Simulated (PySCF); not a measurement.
C5H10GeSi.
SMILES with atom numbers: `[CH:1]#[C:2][Si@@H:3]([CH:4]=[CH2:5])[CH2:6][GeH3:7]` (hydrogens: H8 on C1; H9 on Si3; H10 on C4; H11, H12 on C5; H13, H14 on C6; H15, H16, H17 on Ge7)

Computed with PBE0-D3(BJ)/def2-SVP geometry optimisation, gas phase in PySCF.

Task: Give the optimised bond lengths and angles.

Result: 
| bond | length (Å) | order |
| --- | --- | --- |
| C1≡C2 | 1.217 | triple |
| C2–Si3 | 1.843 | single |
| Si3–C4 | 1.871 | single |
| C4=C5 | 1.338 | double |
| Si3–C6 | 1.873 | single |
| C6–Ge7 | 1.961 | single |
| C1–H8 | 1.076 | single |
| Si3–H9 | 1.496 | single |
| C4–H10 | 1.098 | single |
| C5–H11 | 1.096 | single |
| C5–H12 | 1.096 | single |
| C6–H13 | 1.103 | single |
| C6–H14 | 1.103 | single |
| Ge7–H15, Ge7–H16, Ge7–H17 | 1.539 | single |

Bonds in one row agree within 0.01 Å and their mean is given. Orders are formal, as drawn. A selection of angles:
| angle | degrees |
| --- | --- |
| C2–C1–H8 | 179.5 |
| C1–C2–Si3 | 178.5 |
| C2–Si3–C4 | 108.9 |
| C2–Si3–C6 | 109.3 |
| C2–Si3–H9 | 106.9 |
| C4–Si3–C6 | 111.9 |
| C4–Si3–H9 | 109.7 |
| C6–Si3–H9 | 110.0 |
| Si3–C4–C5 | 124.0 |
| Si3–C4–H10 | 117.8 |
| C5–C4–H10 | 118.2 |
| C4–C5–H11 | 122.1 |
| C4–C5–H12 | 122.0 |
| H11–C5–H12 | 116.0 |
| Si3–C6–Ge7 | 114.8 |
| Si3–C6–H13 | 109.2 |
| Si3–C6–H14 | 109.1 |
| Ge7–C6–H13 | 107.6 |
| Ge7–C6–H14 | 108.3 |
| H13–C6–H14 | 107.5 |
| C6–Ge7–H15 | 110.1 |
| H15–Ge7–H16 | 108.7 |

Dihedral angles: C2–Si3–C4–C5 126° (anticlinal); C2–Si3–C6–Ge7 56° (synclinal).

Si3 (SiH silicon) is tetrahedral (angles from 106.9° to 111.9°). Of the pairs four or more bonds apart, C6···H12 is among the closest relative to their van der Waals radii: 2.90 Å, 100 % of the sum of Bondi's values. Ge7 (germanium bonded to C and 3 H) is tetrahedral (angles from 108.7° to 110.2°). The 2 C–C bonds span 1.217 Å (C1≡C2, drawn triple) to 1.338 Å (C4=C5, drawn double), a spread of 0.121 Å. The C–Si distances run from 1.843 Å (C2–Si3, drawn single) to 1.873 Å (Si3–C6, drawn single), a spread of 0.030 Å.

Point group: C1 (no symmetry element, even within 0.4 Å). Stationary, but not proved a minimum. The numbers are those of one conformer.

Timing: the PBE0-D3(BJ)/def2-SVP geometry optimisation behind this (17 atoms in its input) took 4.4 min on one thread of Arm Neoverse V1, with a peak memory of 0.73 GiB. The host was shared with other jobs.
